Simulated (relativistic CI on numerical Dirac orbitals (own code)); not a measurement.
**Forbidden lines of Db⁷⁶⁺**

Calculated at this level of theory: Dirac-Coulomb-Breit CI, separate exchange-only KLI orbitals for each configuration, model QED, unscaled Slater integrals (own radial code, finite nucleus).

Configuration list (outside the closed core [Ar]): 3d10 4s, 3d10 4p, 3d10 4d, 3d10 4f, 3d10 5s, 3d10 5p, 3d10 5d, 3d10 5f, 3d10 5g, 3d9 4s2, 3d9 4p2, 3d8 4s 4p2, 3d10 6s, 3d9 4p 4d, 3d10 6p, 3d9 4s 4p. Levels of other configurations are missing.

| λ vac (Å) | Lower | Upper | Type | A (s⁻¹) | E lower (Ry) | E upper (Ry) |
| --- | --- | --- | --- | --- | --- | --- |
| 2.4178 | 3d10 4p 2P°_3/2 [3] | 3d9 4p 4d 2P°_1/2 [166] | E2 | 8.48e+10 | 63.161 | 440.057 |
| 2.4278 | 3d10 4p 2P°_1/2 [2] | 3d9 4p 4d 4F°_5/2 [98] | E2 | 6.41e+10 | 13.741 | 389.092 |
| 2.4285 | 3d10 4p 2P°_3/2 [3] | 3d9 4p 4d 4P°_1/2 [160] | E2 | 2.55e+10 | 63.161 | 438.396 |
| 2.4327 | 3d10 4p 2P°_3/2 [3] | 3d9 4p 4d 4F°_7/2 [156] | E2 | 7.84e+10 | 63.161 | 437.748 |
| 2.5930 | 3d10 4p 2P°_3/2 [3] | 3d9 4p 4d 2P°_3/2 [138] | E2 | 2.93e+11 | 63.161 | 414.598 |
| 2.5991 | 3d10 4p 2P°_3/2 [3] | 3d9 4p 4d 2P°_1/2 [134] | E2 | 2.53e+11 | 63.161 | 413.775 |
| 2.6036 | 3d10 4p 2P°_1/2 [2] | 3d9 4p 4d 2F°_5/2 [78] | E2 | 3.47e+11 | 13.741 | 363.748 |
| 2.6047 | 3d10 4p 2P°_1/2 [2] | 3d9 4p 4d 2P°_3/2 [76] | E2 | 3.62e+11 | 13.741 | 363.598 |
| 2.6055 | 3d10 4p 2P°_3/2 [3] | 3d9 4p 4d 2P°_1/2 [131] | E2 | 1.19e+11 | 63.161 | 412.911 |
| 2.6068 | 3d10 4p 2P°_3/2 [3] | 3d9 4p 4d 2D°_5/2 [129] | E2 | 2.39e+11 | 63.161 | 412.737 |
| 2.6107 | 3d10 4p 2P°_3/2 [3] | 3d9 4p 4d 2F°_7/2 [127] | E2 | 1.69e+11 | 63.161 | 412.218 |
| 2.6890 | 3d10 4p 2P°_1/2 [2] | 3d9 4p 4d 4F°_5/2 [58] | E2 | 5.66e+10 | 13.741 | 352.631 |
| 2.6921 | 3d10 4p 2P°_1/2 [2] | 3d9 4p 4d 4D°_3/2 [56] | E2 | 3.55e+10 | 13.741 | 352.243 |
| 3.2092 | 3d10 4s 2S_1/2 [1] | 3d9 4s2 2D_3/2 [22] | E2 | 7.59e+10 | 0.000 | 283.955 |
| 3.2172 | 3d10 4p 2P°_1/2 [2] | 3d9 4s 4p 2F°_5/2 [25] | E2 | 6.20e+10 | 13.741 | 296.985 |
| 3.2208 | 3d10 4p 2P°_3/2 [3] | 3d9 4s 4p 4D°_5/2 [51] | E2 | 2.87e+10 | 63.161 | 346.089 |
| 3.2234 | 3d10 4p 2P°_3/2 [3] | 3d9 4s 4p 2F°_7/2 [50] | E2 | 6.27e+10 | 63.161 | 345.861 |
| 3.5293 | 3d10 4s 2S_1/2 [1] | 3d9 4s2 2D_5/2 [17] | E2 | 6.23e+10 | 0.000 | 258.203 |
| 3.5364 | 3d10 4p 2P°_1/2 [2] | 3d9 4s 4p 2P°_3/2 [21] | E2 | 7.43e+10 | 13.741 | 271.423 |
| 3.5379 | 3d10 4p 2P°_1/2 [2] | 3d9 4s 4p 2F°_5/2 [20] | E2 | 5.53e+10 | 13.741 | 271.316 |
| 3.5427 | 3d10 4p 2P°_3/2 [3] | 3d9 4s 4p 4D°_7/2 [35] | E2 | 3.22e+10 | 63.161 | 320.385 |
| 3.5441 | 3d10 4p 2P°_3/2 [3] | 3d9 4s 4p 2D°_5/2 [33] | E2 | 3.88e+10 | 63.161 | 320.285 |
| 3.5530 | 3d10 4p 2P°_1/2 [2] | 3d9 4s 4p 4D°_5/2 [18] | E2 | 1.98e+10 | 13.741 | 270.221 |
| 9.8605 | 3d9 4s 4p 4F°_9/2 [32] | 3d9 4p 4d 4G°_11/2 [126] | E2 | 2.90e+09 | 319.762 | 412.178 |
| 9.9147 | 3d9 4s 4p 4D°_5/2 [51] | 3d9 4p 4d 4G°_9/2 [157] | E2 | 7.47e+09 | 346.089 | 438.000 |
| 9.9275 | 3d9 4s 4p 4D°_7/2 [35] | 3d9 4p 4d 4G°_11/2 [126] | E2 | 6.81e+09 | 320.385 | 412.178 |
| 9.9602 | 3d9 4s 4p 2F°_7/2 [50] | 3d9 4p 4d 2H°_11/2 [155] | E2 | 9.56e+09 | 345.861 | 437.352 |
| 9.9659 | 3d9 4s 4p 4F°_9/2 [32] | 3d9 4p 4d 4H°_13/2 [121] | E2 | 9.57e+09 | 319.762 | 411.200 |
| 11.131 | 3d9 4s 4p 4F°_3/2 [24] | 3d9 4p 4d 4H°_7/2 [81] | E2 | 2.83e+09 | 295.999 | 377.868 |
| 11.249 | 3d9 4s 4p 2F°_5/2 [20] | 3d9 4p 4d 2H°_9/2 [57] | E2 | 1.98e+09 | 271.316 | 352.322 |

Terms are leading LS components. Brackets give the number of a level in order of energy, since labels repeat. The list gives strong lines, with weight on those to low levels, among the lowest 168 of 379 levels, so that lines to higher ones, which can be the strongest, are missing. Levels whose partners in the same complex of configurations lie outside the list can be far off, and so can their lines. Rates are taken at the computed energies, electric ones in the length gauge.

At this charge energies of transitions that change n are usually good to better than 1 %, and those within a shell (Δn = 0) to a few per cent.

LS names give the leading component of a level, which can be under half, so a name can repeat, a term be missing and a line seem to break the LS rules.

Time and hardware: the calculation behind this needed 0.95 s (wall time) on one thread (processor not recorded).
